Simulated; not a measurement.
Reactions of `NBS`.

Gas-phase electronic energies from the program, PBE0-D4/def2-TZVP geometries. CCSD(T)/CBS adds triple-zeta CCSD(T) − MP2 to the extrapolated MP2 energy (def2 sets, frozen cores). This one scheme is used for every species. Functionals use def2-TZVPP. One conformer a species, not always the lowest.

| reaction | PBE0-D4 (kcal/mol) | B2PLYP (kcal/mol) |
| --- | --- | --- |
| `NBS` + `CCO` → `CCOBS` + NH₃ | -2.7 | -3.7 |
| `NBS` + `OC[SiH2]F` → `NBOC[SiH2]F` + H₂S | -10.5 | -12.7 |
| `NBS` + H₂O → `OBS` + NH₃ | -1.1 | -2.1 |
| `NBS` + `NC=O` → `NBNC=O` + H₂S | -1.6 | -3.0 |
| `NBS` + H₂O → `NBO` + H₂S | -10.8 | -13.0 |
| `NBS` + `OCF` → `NBOCF` + H₂S | -9.6 | -11.8 |
| `NBS` + H–F → `NBF` + H₂S | -15.2 | -18.2 |
| `NBS` + H₂ → `BS` + NH₃ | 22.3 | 21.6 |

Question: Give the CCSD(T)/CBS values in the same order. (Best estimate.)

Answer: The calculation gave: -4.1, -12.6, -1.2, -3.4, -11.2, -11.2, -15.7, 21.5 kcal/mol.

Largest T1 diagnostic: 0.016, for `NC=O`.

Wall-clock times of runs on species here: PBE0-D4/def2-TZVP vibrational analysis (15 runs), 0.15 s to 4.6 min each. They ran on 2 to 4 threads of various AMD EPYC and Arm Neoverse processors (where recorded). Some shared hosts; development build.
